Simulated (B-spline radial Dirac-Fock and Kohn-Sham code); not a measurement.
X-ray scattering factor of Cm³⁴⁺

System: Cm³⁴⁺ in the configuration 1s2 2s2 2p6 3s2 3p6 3d10 4s2 4p6 4d10 4f14 5s2.

These are calculated numbers from a B-spline atomic structure program; the model is configuration-average Dirac-Fock orbitals. f₀ is the Fourier transform of the spherical electron density, S the Waller-Hartree incoherent function, and s = sin θ/λ.

```
s (Å⁻¹)      f₀       S
      0  62.000   0.000
   0.05  61.911   0.077
    0.1  61.645   0.304
   0.15  61.207   0.675
    0.2  60.601   1.176
   0.25  59.837   1.794
    0.3  58.925   2.510
   0.35  57.876   3.305
    0.4  56.704   4.163
   0.45  55.423   5.065
    0.5  54.048   5.998
    0.6  51.079   7.911
    0.7  47.917   9.834
    0.8  44.675  11.736
    0.9  41.452  13.603
      1  38.330  15.429
    1.1  35.367  17.205
    1.2  32.608  18.920
    1.4  27.786  22.135
    1.6  23.918  25.047
    1.8  20.921  27.700
      2  18.649  30.159
    2.5  15.068  35.675
      3  12.892  40.232
    3.5  11.085  43.740
      4   9.428  46.395
      5   6.877  50.187
      6   5.469  52.841
```

f₀ starts at the number of electrons, 62, and has fallen to half at s ≈ 1.27 Å⁻¹. The sum of ⟨r²⟩ over the electrons is 4.834 bohr².
